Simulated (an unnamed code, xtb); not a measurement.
## Isomers of CHClFSi− in order of energy

8 gas-phase structures of CHClFSi−, found in a search over its isomers (lower ones may exist). Each was relaxed with GFN2-xTB:

A. `F/[SiH]=[C-]/Cl`, a singlet
B. `F/[Si-]=C\Cl`, a singlet
C. `F/[Si-]=C/Cl`, a singlet
D. `F/C=[Si-]/Cl`, a singlet
E. `F/[SiH]=[C-]\Cl`, a singlet
F. `F/C=[Si-]\Cl`, a singlet
G. `F/[C-]=[SiH]/Cl`, a singlet
H. `[H]/[C-]=[Si](/F)Cl`, a singlet

Task: Which do you expect lowest at r2SCAN-D4/def2-SVPD, and how would the others follow?

Result: Calculated order at r2SCAN-D4/def2-SVPD: B (0.0), C (7.0), H (15.4), D (41.9), F (42.2), E (166.2), A (187.1), G (251.7) kJ/mol. Less than 1 kcal/mol parts D and F, so the order within that pair means little.

Energies above the lowest of each column, in kJ/mol; the last columns are at B3LYP-D3(BJ)/def2-SVPD geometries and were run for some of them only (a dash: not run or not comparable):

```csv
structure,GFN2-xTB,HF/STO-3G,r2SCAN-D4/def2-SVPD,B3LYP-D3(BJ)/def2-SVPD,CCSD(T)/def2-SVPD + ΔMP2/def2-TZVPPD
B,69.1,124.3,0.0,0.0,0.0
C,58.5,132.4,7.0,4.4,5.2
H,0.0,237.0,15.4,30.4,11.5
D,61.3,0.0,41.9,38.1,–
F,83.3,4.7,42.2,38.6,–
E,73.2,370.5,166.2,–,–
A,54.1,368.8,187.1,–,–
G,96.5,287.6,251.7,–,–
```

CCSD(T)/def2-SVPD + ΔMP2/def2-TZVPPD puts B lowest of those it was run on; GFN2-xTB picks H, HF/STO-3G picks D. Frequencies (B3LYP-D3(BJ)/def2-SVPD) were run for B, C, H alone. Large T1 diagnostics make some coupled-cluster values less sure. ΔMP2 is the change of the MP2 energy from the smaller to the larger basis.

Over these structures GFN2-xTB departs from r2SCAN-D4/def2-SVPD by 75.1 kJ/mol on average once a common shift is removed. The r2SCAN-D4/def2-SVPD energy: about 4.5 s on a shared host (unnamed code).

Hardware used for the timed runs behind this: one thread of Intel Xeon at 2.5 GHz (Skylake/Cascade Lake). The machines were shared, and the unnamed code was a development build.
